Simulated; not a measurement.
A set of 12 reactions (group exchange), with CCSD(T)/CBS values in kJ/mol:

| reaction | ΔE |
| --- | --- |
| `[SiH3]SS[SiH3]` + `[CH2]1[AlH][SiH2]1` → `[SiH3][SiH]1[CH2][AlH]1` + `[SiH3]SS` | 44.8 |
| `NC[SiH](N)F` + `CBOC` → `CBO[SiH](N)F` + `CCN` | -169.8 |
| `[CH3][GeH2][AlH][C]#N` + CH₃SH → `[CH3][GeH2][SH]` + `[CH3][AlH][C]#N` | -83.7 |
| `C[SiH2][SnH2][CH3]` + `C[SiH](F)S` → `C[Si](C)(F)S` + `C[SiH2][SnH3]` | -19.8 |
| `CNB(F)[SiH3]` + `Cl[SiH2]I` → `C[SiH](Cl)I` + `NB(F)[SiH3]` | -91.4 |
| `CCCCCCCCCl` + `O=CO` → `CCCC(=O)O` + `CCCCCCl` | -29.9 |
| `O=CC[SiH](O)Cl` + `O[SiH](O)O` → `O[SiH](Cl)[Si](O)(O)O` + `CC=O` | 24.2 |
| `[F][Hf]([F])([F])[c]1ccccc1` + `CCN(C)C` → `CC[N](C)[Hf]([F])([F])[F]` + `Cc1ccccc1` | -131.3 |
| `CCCBN` + `O=CBF` → `NBBF` + `CCCC=O` | 15.3 |
| `O[Si](O)(F)[SiH2]F` + CH₃NH₂ → `C[SiH2]F` + `N[Si](O)(O)F` | -188.9 |
| `CSC[SiH2]O` + `CC=O` → `O=CC[SiH2]O` + `CSC` | -6.6 |
| `[SeH][Si]([SeH])([SeH])[SeH]` + `C=C[SiH2]O` → `O[SiH2]/C=C/[SeH]` + `[SeH][SiH]([SeH])[SeH]` | 98.8 |

Isolated molecules relaxed with PBE0-D4/def2-TZVP; ΔE leaves out vibrations. CCSD(T)/CBS adds triple-zeta CCSD(T) − MP2 to the extrapolated MP2 energy (def2 sets, frozen cores). This one scheme is used for every species. Functionals use def2-TZVPP. B3LYP here is the variant with VWN-RPA as its local correlation; programs differ in this. def2 core potentials past Kr. For Ge, Hf, I, Se, Sn outer-core shells are correlated without core-valence functions, which leaves a few kJ/mol of doubt a bond. Scalar relativity is left out up to krypton. Each species was taken in one conformer, which may not be the lowest.

(1) Give the mean, mean absolute and largest difference (level minus CCSD(T)/CBS, kJ/mol) for: PBE-D4, r2SCAN-D4, PBE0-D4, B3LYP-D4, ωB97X-V, ωB97M-V, PBE, PBE0, B3LYP, MP2/def2-TZVPP, SCS-MP2/def2-TZVPP, CCSD/def2-TZVPP, MP2/def2-QZVPP, SCS-MP2/def2-QZVPP. (Estimate.)

The largest T1 diagnostic in the set is 0.016, for `O=CO` (customary mark 0.02).

CCSD(T)/CBS is a level of theory with its own doubt, and the functionals carry their triple-zeta basis error, so these figures describe this set and don't rank the functionals.

Answers

(1) The calculation gave: 
```tsv
level	mean	mean absolute	largest
PBE-D4	0.7	8.9	26.1
r2SCAN-D4	-3.6	4.4	-9.4
PBE0-D4	-0.6	5.9	14.6
B3LYP-D4	-0.3	4.3	11.2
ωB97X-V	-0.7	4.3	9.4
ωB97M-V	-1.1	3.1	-8.6
PBE	0.1	9.6	25.8
PBE0	-1.2	6.4	14.1
B3LYP	-1.2	5.3	-14.1
MP2/def2-TZVPP	-1.2	4.0	-9.8
SCS-MP2/def2-TZVPP	0.0	3.1	6.4
CCSD/def2-TZVPP	-0.9	1.9	-7.0
MP2/def2-QZVPP	-1.0	4.6	-10.4
SCS-MP2/def2-QZVPP	0.0	3.2	6.3
```

Wall-clock times of runs on species here (5 to 26 atoms): PBE-D4/def2-TZVPP single point (47 runs), 0.4 to 12 s each on 2 to 4 threads, plus one NVIDIA H100 GPU for 10 of the runs; wB97X-V/def2-TZVPP single point (47 runs), 0.9 to 19 s each on 2 to 4 threads, plus one NVIDIA H100 GPU for 10 of the runs; MP2/def2-QZVPP single point (42 runs), 3.7 to 53 s each on 2 to 4 threads, plus one NVIDIA H100 GPU for 12 of the runs; PBE0-D4/def2-TZVP vibrational analysis (33 runs), 7.5 s to 4.1 min each on 2 to 4 threads, plus one NVIDIA H100 GPU for 5 of the runs. They ran on various AMD EPYC, Arm Neoverse and Intel Xeon processors (where recorded). Some hosts and some GPUs were shared, and the program was a development build.
